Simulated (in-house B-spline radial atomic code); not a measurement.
**Pa36+: [Kr] 4d10 4f9**

Computed with a radial B-spline atomic code at the basis-set limit: Dirac-Hartree-Fock, average of configuration, Fermi nucleus of rms radius 5.69952 fm.

Effective charges: Z_r = [3n² - l(l+1)]/(2<r>) from the radius, Z_e = n√(-2ε) from the energy, and Slater's rules. Values are occupation-weighted means over j. An effective charge above Z reflects the relativistic contraction of the inner shells.

| shell | electrons | ε (eV) | <r> (bohr) | Z_r | Z_e | Slater |
| --- | --- | --- | --- | --- | --- | --- |
| 1s | 2 | -114710 | 0.01388 | 108.08 | 91.82 | 90.70 |
| 2s | 2 | -22560 | 0.05746 | 104.42 | 81.44 | 86.85 |
| 2p | 6 | -19346 | 0.05335 | 93.71 | 75.42 | 86.85 |
| 3s | 2 | -6689 | 0.149 | 90.58 | 66.52 | 79.75 |
| 3p | 6 | -5765.3 | 0.1521 | 82.21 | 61.75 | 79.75 |
| 3d | 10 | -4815.9 | 0.1396 | 75.22 | 56.44 | 69.85 |
| 4s | 2 | -2589.7 | 0.3177 | 75.54 | 55.19 | 63.25 |
| 4p | 6 | -2268 | 0.3354 | 68.58 | 51.64 | 63.25 |
| 4d | 10 | -1900.2 | 0.3438 | 61.09 | 47.27 | 51.85 |
| 4f | 9 | -1551 | 0.3274 | 54.99 | 42.71 | 42.20 |

The least bound orbital is 4f7/2 at -1546 eV, while the most diffuse is 4d5/2 (<r> = 0.3474 bohr against 0.3291 bohr): energy order and size order differ.

Spin-orbit splittings of the orbital energies (j = l + 1/2 above j = l - 1/2 when positive): 2p 3632 eV, 3p 848.7 eV, 3d 172 eV, 4p 238.7 eV, 4d 46 eV, 4f 12.43 eV.

For the 1s electron the small component carries 12.4 % of the norm, the zero-frequency Breit interaction raises the level by 490.5 eV, self-energy by 334.9 eV, and vacuum polarisation lowers it by 82.21 eV.

The density falls to 0.001 bohr⁻³ at 1.043 bohr; Σ<r²> = 3.9237 bohr² gives, by the non-relativistic formula and without the paramagnetism of open shells, a Langevin diamagnetic susceptibility of -3.108×10⁻⁶ cm³/mol.

Time and hardware: a run of the calculation behind this took 0.83 s on one thread (processor not recorded).
